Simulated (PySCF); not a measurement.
Field gradients from PBE0/pcSseg-1 densities (PySCF, non-relativistic) at GFN2-xTB geometries, isolated species, one conformer each; χzz is the principal value of largest magnitude, with Q(17O) = −0.0256 b, Q(14N) = 0.02044 b. Where η is near 1, a small change in the tensor can flip the sign of χzz. GFN2-xTB bond lengths can be off by several hundredths of an ångström, more for odd bonds, and the gradients follow them. With a basis this small, the couplings can be 20 % off.

Question: Rank these 17O sites by the size of the quadrupole coupling, smallest first.
A. O6 (oxygen singly bound to a carbonyl carbon) in `[CH2:1]=[CH:2][CH2:3][NH:4][SiH2:5][O:6][C:7]([CH3:8])=[O:9]`
B. O2 (ether oxygen) in `[CH3:1][O:2]/[C:3](=[CH:4]\[SiH3:5])[CH2:6][C:7]([NH2:8])=[O:9]`
C. The siloxane oxygen of `C#C[SiH2]O[Si](C)(C)N[SiH3]`
D. O4 (alcohol oxygen) in `[CH3:1][C@H:2]([CH2:3][OH:4])[O:5][SiH2:6][CH2:7][C:8]#[N:9]`
E. O9 (silanol oxygen) in `[CH3:1][C:2](=[O:3])[NH:4][Si@@H:5]1[NH:6][CH2:7][Si@H:8]([OH:9])[NH:10]1`

Answer: C (6.223 MHz), A (7.879 MHz), E (9.054 MHz), D (10.63 MHz), B (11.39 MHz).

These 14N couplings (χzz in MHz, η) are listed in rising order: (-4.865, 0.38); (-4.674, 0.12); (-4.422, 0.08); (-4.191, 0.17); (-3.678, 0.49); (-3.531, 0.43). Assign them to: the amide nitrogen of `CO/C(=C\[SiH3])CC(N)=O`; the nitrile nitrogen of `C[C@H](CO)O[SiH2]CC#N`; the primary amine nitrogen of `C[C@H](N)C[SiH2][SiH2][SiH2]F`; the silicon-bound nitrogen of `C=CCN[SiH2]OC(C)=O`; the nitrogen bridging silicon atoms of `C=C[SiH2]O[Si@@H]1C=C[SiH2]N1`; the nitrogen bridging silicon atoms of `C#C[SiH2]O[Si](C)(C)N[SiH3]`.

-4.865 MHz, η 0.38: the silicon-bound nitrogen of `C=CCN[SiH2]OC(C)=O`; -4.674 MHz, η 0.12: the primary amine nitrogen of `C[C@H](N)C[SiH2][SiH2][SiH2]F`; -4.422 MHz, η 0.08: the amide nitrogen of `CO/C(=C\[SiH3])CC(N)=O`; -4.191 MHz, η 0.17: the nitrile nitrogen of `C[C@H](CO)O[SiH2]CC#N`; -3.678 MHz, η 0.49: the nitrogen bridging silicon atoms of `C#C[SiH2]O[Si](C)(C)N[SiH3]`; -3.531 MHz, η 0.43: the nitrogen bridging silicon atoms of `C=C[SiH2]O[Si@@H]1C=C[SiH2]N1`.

All sites together:

| nucleus | site | Vzz (au) | η | χzz (MHz) |
| --- | --- | --- | --- | --- |
| 17O | O2 (ether oxygen) in [CH3:1][O:2]/[C:3](=[CH:4]\[SiH3:5])[CH2:6][C:7]([NH2:8])=[O:9] | 1.893 | 0.66 | -11.39 |
| 17O | O6 (oxygen singly bound to a carbonyl carbon) in [CH2:1]=[CH:2][CH2:3][NH:4][SiH2:5][O:6][C:7]([CH3:8])=[O:9] | 1.310 | 0.08 | -7.879 |
| 17O | O4 (alcohol oxygen) in [CH3:1][C@H:2]([CH2:3][OH:4])[O:5][SiH2:6][CH2:7][C:8]#[N:9] | -1.767 | 0.98 | 10.63 |
| 17O | the siloxane oxygen of C#C[SiH2]O[Si](C)(C)N[SiH3] | 1.035 | 0.21 | -6.223 |
| 17O | O9 (silanol oxygen) in [CH3:1][C:2](=[O:3])[NH:4][Si@@H:5]1[NH:6][CH2:7][Si@H:8]([OH:9])[NH:10]1 | 1.505 | 0.40 | -9.054 |
| 14N | the amide nitrogen of CO/C(=C\[SiH3])CC(N)=O | -0.921 | 0.08 | -4.422 |
| 14N | the nitrile nitrogen of C[C@H](CO)O[SiH2]CC#N | -0.873 | 0.17 | -4.191 |
| 14N | the primary amine nitrogen of C[C@H](N)C[SiH2][SiH2][SiH2]F | -0.973 | 0.12 | -4.674 |
| 14N | the silicon-bound nitrogen of C=CCN[SiH2]OC(C)=O | -1.013 | 0.38 | -4.865 |
| 14N | the nitrogen bridging silicon atoms of C=C[SiH2]O[Si@@H]1C=C[SiH2]N1 | -0.735 | 0.43 | -3.531 |
| 14N | the nitrogen bridging silicon atoms of C#C[SiH2]O[Si](C)(C)N[SiH3] | -0.766 | 0.49 | -3.678 |

Cost: 7 timed runs behind this (PBE0/pcSseg-1 NMR shielding; inputs of 20 to 22 atoms) needed 76 s to 2.2 min of wall time each (median 99 s), on one thread of Arm Neoverse N1 or Intel Xeon at 2.7 GHz. The hosts were shared with other jobs.
